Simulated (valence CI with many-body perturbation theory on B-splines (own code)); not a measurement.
No LXXXI: magnetic and hyperfine properties of the levels

Level of theory: valence CI with perturbative core correlation (CI+MBPT): four valence electrons over a frozen Dirac-Fock core [Ar], radial functions for each j: 7 s, 7 p, 8 d, 6 f, 4 g, 1 h, with the one-electron correlation potential Σ1 (screened to all orders), the two-electron term Σ2, the three-electron term Σ3, Breit, model QED; selected single and double excitations, second order for the rest, scaled by the run's own slope (own B-spline code, finite nucleus).

The last digits are not significant, and no measured levels were compared; by estimate large intervals hold to a few tenths of a per cent, small ones and those within an open d or f shell to about a per cent. Excitations out of the core, of the other parity, are not computed and may begin above about 374 eV (a cautious bound); beyond it only levels of the ground parity were kept, without lifetimes. Only levels of the ground parity were solved; by the run's estimate the other parity begins above the list, which can be wrong where configurations are misplaced.

A/g_I is the dipole constant over the nuclear g factor μ/I (μ in nuclear magnetons, uniformly magnetised nucleus), B/Q the quadrupole constant per barn. Both hold the static response of the core; the bare values leave it out. Large factors of s and p1/2 electrons are usually good to 5 to 10 %; those of open d and f shells near neutrality can be off by tens of per cent, and small factors of p3/2, d and f electrons come from cancelling terms and can be off by a factor of two or in sign, in half-filled shells by more. B is blank for J = 1/2, where it vanishes, and for nearly pure S terms. Energies count from the lowest level. Levels with J = 0 are left out.

Levels are named by their leading jj configuration (3d3/2^4 stands for four electrons in 3d with j = 3/2), which in mixed levels can hold well under half, so a name can repeat and another be missing. Letters in brackets count levels of one name in rising energy.

```
                    Level  E (eV)      g  A/g_I (MHz)  A/g_I bare  B/Q (MHz/b)  B/Q bare
      (3d3/2^3 3d5/2) J=1  314.57  1.478       -42000      -36900        51900     51600
      (3d3/2^3 3d5/2) J=4  329.48  1.031       205000      207000         2090       364
      (3d3/2^3 3d5/2) J=2  338.47  1.147       140000      143000       245000    245000
      (3d3/2^3 3d5/2) J=3  342.63  1.068       186000      188000       195000    195000
(3d3/2^2 3d5/2^2) J=2 [a]  640.40  1.343        22900       26800        97700     97800
(3d3/2^2 3d5/2^2) J=4 [a]  644.27  1.111       162000      164000       -95300    -96400
(3d3/2^2 3d5/2^2) J=3 [a]  648.75  1.185       118000      121000        42400     42200
    (3d3/2^2 3d5/2^2) J=5  650.48  1.067       182000      184000       162000    162000
    (3d3/2^2 3d5/2^2) J=6  652.96  1.045       196000      198000       212000    211000
    (3d3/2^2 3d5/2^2) J=1  663.54  0.995       230000      232000        44800     44600
(3d3/2^2 3d5/2^2) J=3 [b]  664.16  1.012       219000      220000        22700     22700
(3d3/2^2 3d5/2^2) J=4 [b]  665.04  1.015       211000      212000       -37200    -36600
(3d3/2^2 3d5/2^2) J=2 [b]  669.56  1.046       195000      197000       117000    118000
(3d3/2^2 3d5/2^2) J=2 [c]  689.76  0.926       266000      267000       -28100    -28500
(3d3/2^2 3d5/2^2) J=4 [c]  697.01  1.151       139000      141000       316000    316000
(3d3/2^2 3d5/2^2) J=2 [d]  720.02  1.062       191000      193000      -169000   -168000
```

Run time: the calculation behind this took 20 s on one thread of Intel Xeon at 2.3 GHz. The host was shared with other jobs, which can slow a run.
